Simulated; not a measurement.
A structure relaxed at PBE0-D4/def2-TZVP, charge 0, singlet:

Cartesian coordinates in Å:
```
W -1.018 0.160 0.632
W 0.276 -1.615 0.192
C 0.075 1.342 -0.357
C 0.667 0.113 -0.467
```

Problem. Give its formula and point group.

Solution. the cluster W2C2. Point group Cs (tolerance 0.1 Å).

Problem. Summarise the bond lengths by kind (pairs closer than 1.2 times the sum of covalent radii, bridged metal pairs left out).

Solution. 3 × C–W 1.89 to 2.01 Å; 1 × W–W 2.24 Å; 1 × C–C 1.37 Å.

In the def2 sets W takes a core potential; there is no spin–orbit coupling. The restricted singlet is unstable towards broken spin symmetry in Hartree–Fock (as tested in another run); at PBE0-D4/def2-TZVP this wasn't settled. Another isomer (quintet) lies 1.10 eV lower at PBE0-D4/def2-TZVP; other spin states weren't run for this one.

Timing: a run of the PBE0-D4/def2-TZVP relaxation behind this (4 atoms in its input) took 13 s of wall time on 4 threads of Arm Neoverse V1. The host was shared with other jobs. The program was a development build.
